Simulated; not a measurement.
Results at the PBE0-D4/def2-TZVP geometry: size of the dipole moment (PBE/def2-TZVPP) 0.24 D; size of the dipole moment (ωB97M-V/def2-TZVPP) 0.19 D; zero-point energy (PBE0-D4/def2-TZVP) 19.7 kJ/mol.

(1) Which molecule gave them?
A. `O=C=[N][GeH2]`•
B. `C#C[SiH]Cl`•
C. `[O][Al]([F])[F]`•
D. `[F][Ga][F]`•

Answers

(1) C. The others give `O=C=[N][GeH2]`•: 2.32, 2.63, 72.6; `C#C[SiH]Cl`•: 1.39, 1.52, 74.9; `[F][Ga][F]`•: 2.18, 2.45, 9.0.

Wall-clock times of runs on species here: PBE0-D4/def2-TZVP vibrational analysis (4 runs), 16 s to 2.8 min each. They ran on 2 to 4 threads of Arm Neoverse V1 (where recorded). Some shared hosts; development build.
